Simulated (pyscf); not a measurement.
H₃Si–Si(SiH₃)=Si(SiH₃)–SiH₃ + H₃Ge–GeH₃ -> H₃Si–SiH(SiH₃)–Si(SiH₃)(SiH₃)–GeH₂–GeH₃ (addition across a multiple bond or ene-type step; singlet surface; Ge–H broken, Ge–Si, H–Si formed). Structures and frequencies: ωB97X-D3(BJ)/def2-SVP in PySCF. Energies in kcal/mol from the separated reactants.

```csv
level,barrier,reaction energy
ωB97X-D3(BJ)/def2-TZVP,9.3,-53.4
PBE/def2-TZVP,___,-40.7
B3LYP-D3(BJ)/def2-TZVP,14.2,-47.6
PBE0-D3(BJ)/def2-TZVP,___,___
ωB97M-D3(BJ)/def2-TZVP,13.4,-48.3
HF/def2-TZVP,40.8,-39.9
```

Task: What belongs in the gaps?

Result: 
- PBE/def2-TZVP, barrier: 15.9
- PBE0-D3(BJ)/def2-TZVP, barrier: 8.8
- PBE0-D3(BJ)/def2-TZVP, reaction energy: -50.9

The functionals in the table span 7.1 kcal/mol in this barrier, from PBE0-D3(BJ) to PBE. On the reactant side the descent ends in an adduct 2.2 kcal/mol under the separated species and 11.5 kcal/mol under the saddle at ωB97X-D3(BJ)/def2-TZVP. At the saddle there is also a short Ge–Si contact that neither side keeps. H₃Si–Si(SiH₃)=Si(SiH₃)–SiH₃ lies 24.1 kcal/mol over its isomer cyclic H₁₂Si₆ (SMILES [SiH3][SiH2][SiH]1[SiH2][SiH2][SiH2]1) (electronic energy, ωB97M-D3(BJ)/def2-TZVP). This is the saddle that the search found; another between the same sides may lie lower. Elements up to Kr have no core potential and no relativistic terms here.
